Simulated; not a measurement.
Reactions of CH7NO3Zr (`C[NH][Zr]([OH])([OH])[OH]`).

Isolated molecules relaxed with PBE0-D4/def2-TZVP; ΔE leaves out vibrations. CBS: MP2 limit from def2 TZ/QZ plus the TZ coupled-cluster correction, frozen cores. This one scheme is used for every species. Elements past krypton have def2 core potentials. For Br, I, Se, Zr outer-core shells are correlated without core-valence functions, which leaves a few kJ/mol of doubt a bond. Scalar relativity is left out up to krypton. Each species was taken in one conformer, which may not be the lowest.

(1) Order these by ΔE at CCSD(T)/CBS, lowest first. (Estimate.)
A. `C[NH][Zr]([OH])([OH])[OH]` + `[Se]=CBr` → `[OH][Zr]([OH])([OH])[Br]` + `CNC=[Se]`
B. `C[NH][Zr]([OH])([OH])[OH]` + `C#CC(=C)O` → `C#[C][Zr]([OH])([OH])[OH]` + `C=C(O)NC`
C. `C[NH][Zr]([OH])([OH])[OH]` + `Cl[SiH2]CI` → `[OH][Zr]([OH])([OH])[I]` + `CNC[SiH2]Cl`
D. `C[NH][Zr]([OH])([OH])[OH]` + H–F → `[OH][Zr]([OH])([OH])[F]` + CH₃NH₂
E. `C[NH][Zr]([OH])([OH])[OH]` + `C[SeH]` → `C[Se][Zr]([OH])([OH])[OH]` + CH₃NH₂

Largest T1 diagnostic: 0.017, for `C#[C][Zr]([OH])([OH])[OH]`.

## Answers

(1) A (-207.7 kJ/mol), D (-118.4 kJ/mol), C (-67.7 kJ/mol), E (-43.0 kJ/mol), B (+22.5 kJ/mol).

Wall times of runs on species here: PBE0-D4/def2-TZVP vibrational analysis (12 runs), 1.2 s to 3.7 min each. They ran on 2 to 8 threads of various AMD EPYC, Arm Neoverse and Intel Xeon processors (where recorded), plus one NVIDIA H100 GPU for one of the runs. Some shared hosts and GPUs; development build.
